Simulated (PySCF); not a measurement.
Species: C8H7N (charge +1 and doublet state).
SMILES with atom numbers: `[CH:1]#[C:2][c:3]1[cH:4][cH:5][cH:6][c:7]([NH2+:8])[cH:9]1` (hydrogens: H10 on C1; H11 on C4; H12 on C5; H13 on C6; H14, H15 on N8; H16 on C9)

Geometry (GFN2-xTB, Å), atoms numbered from 1 in this order:
```xyz
16
C8H7N angstrom
C      3.591   -0.694   -0.196
C      2.431   -0.374   -0.118
C      1.080    0.013   -0.027
C      0.772    1.386    0.169
C     -0.554    1.803    0.261
C     -1.574    0.889    0.165
C     -1.282   -0.500   -0.033
N     -2.282   -1.376   -0.127
C      0.061   -0.915   -0.126
H      4.603   -0.975   -0.263
H      1.580    2.098    0.243
H     -0.776    2.849    0.409
H     -2.606    1.199    0.237
H     -3.245   -1.076   -0.061
H     -2.098   -2.359   -0.267
H      0.292   -1.959   -0.277
```

The hyperfine couplings belong to this conformer and change with its torsions.

The calculation used UKS B3LYP, pcH-1 on C H N, non-relativistic, mean-field spin-orbit, GIAO (PySCF 2.14.0). One conformer (not necessarily the lowest) at the GFN2-xTB geometry, without solvent, vibrations or thermal averaging. Couplings are sensitive to structure, and on GFN2-xTB geometries they can be far from those on DFT ones, by a factor of two or more for some ions and for spin on atoms past the first row. Stability of the SCF solution: not tested.

(1) Break the g tensor into its mass correction, gauge correction and orbital-Zeeman/spin–orbit terms.

(2) Average each term over the three axes. Which is largest in size?

(3) What are the electron Larmor frequencies g μB B/h along the three axes at 1200 mT?

(4) What effective moment and Curie constant follow for a powder?

(5) In a frozen sample, at which fields do the three g values resonate at 9.5, 34, 94 and 263 GHz (hyperfine left aside), and which band first spreads them over more than twice a line width of 0.3 mT?

Results:

(1) 
| Δg (ppm) | 1 | 2 | 3 |
| --- | --- | --- | --- |
| relativistic mass correction | -172 | -172 | -172 |
| gauge correction | 2 | 44 | 34 |
| orbital Zeeman/spin–orbit | -9 | 484 | 1312 |
| total | -179 | 356 | 1175 |

So g = 2.00214, 2.00268, 2.00349 and g_iso = 2.00277; the tensor is rhombic: the two nearest values differ by 40 % of g3 − g1. Axes: g1 is normal to the molecular plane and g2 points within 1° of the C5–C6 bond.

(2) The orbital-Zeeman/spin–orbit term 596, the mass correction -172 and the gauge correction 27 ppm, for a total of 451 ppm. The orbital-Zeeman/spin–orbit term is the largest in size. The mass correction is the same along every axis, so the anisotropy comes from the other two: their spans along these axes are 42 (gauge) and 1321 ppm (orbital Zeeman/spin–orbit).

(3) 33.6269, 33.6359, 33.6497 GHz for g1, g2 and g3, a range of 22.7 MHz.

(4) With the mean of g² = 4.0111 and S(S+1) = 0.75: μ_eff = √(⟨g²⟩S(S+1)) = 1.734 μB and χT = 0.12505·⟨g²⟩·S(S+1) = 0.376 cm³ K/mol (cgs; spin-Hamiltonian part alone).

(5) 
```tsv
band	GHz	B(g3) mT	B(g2) mT	B(g1) mT	spread mT
X	9.5	338.78	338.92	339.01	0.23
Q	34.0	1212.49	1212.99	1213.31	0.82
W	94.0	3352.19	3353.56	3354.45	2.27
J	263.0	9378.99	9382.83	9385.33	6.34
```

The spread grows in proportion to the frequency. Q band is the first where it exceeds 0.6 mT.

Largest spin populations (Mulliken): C4 (+0.44), N8 (+0.32), C6 (+0.29) and C5 (-0.15). Three atoms exceed +0.15. The positive populations add up to 1.27 and the negative ones to -0.27, together 2S = 1.

The HOMO–LUMO gaps are 5.27 eV among the α and 1.92 eV among the β orbitals.

The SMILES draws the unpaired electron on N8; the largest computed Mulliken spin population is on C4 (0.44 against 0.32).

The PySCF run behind this (16 atoms in its input) took 1.7 min of wall time on one thread of Arm Neoverse V2, with a peak memory of 1 GiB. The host was shared, so the time is rough.
